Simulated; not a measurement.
Ionisation of the einsteinium ion Es+, [Rn] 5f11 7s1, to [Rn] 5f11 as the strength of local exchange is varied. Calculated with a radial shooting solver on a logarithmic mesh with Libxc functionals: scalar-relativistic Kohn-Sham, Slater X-alpha exchange (alpha = 2/3 is LDA exchange), no correlation, spin-polarised, spherical densities, finite nucleus; open shells are filled with parallel spins first (spin-orbit coupling, left out, can overturn this in heavy ions); Fermi nuclear charge, rms radius 5.85 fm (estimated from 0.836 A^(1/3) + 0.57 fm).

| alpha | E(Es+) (hartree) | exchange (hartree) | IE (eV) | -e of the level emptied (eV) | <r> of it (bohr) |
|---|---|---|---|---|---|
| 0.583 | -33702.5114 | -447.8333 | 11.691 | 8.874 (7s) | 3.611 |
| 0.667 | -33767.7115 | -513.4155 | 12.210 | 9.415 (7s) | 3.542 |
| 0.797 | -33868.8812 | -615.4305 | 13.039 | 10.291 (7s) | 3.441 |
| 0.902 | -33950.8295 | -698.2862 | 13.732 | 11.029 (7s) | 3.362 |
| 0.919 | -33964.1169 | -711.7394 | 13.846 | 11.151 (7s) | 3.350 |
| 1.008 | -34033.7700 | -782.3460 | 14.451 | 11.800 (7s) | 3.287 |
| 1.014 | -34038.4711 | -787.1165 | 14.492 | 11.844 (7s) | 3.283 |
| 1.044 | -34061.9868 | -810.9893 | 14.699 | 12.067 (7s) | 3.263 |

NIST Atomic Spectra Database: 12.2 +/- 0.4 eV (semi-empirical). The Delta-SCF value meets it near alpha = 0.67. Open shells are spherical and high-spin; term and fine-structure splittings are not resolved. Spin-orbit splitting is averaged out at the scalar-relativistic level.

Timing: 16 timed runs behind this took 0.41 to 0.45 s of wall time each (median 0.42 s), on one thread (processor not recorded).
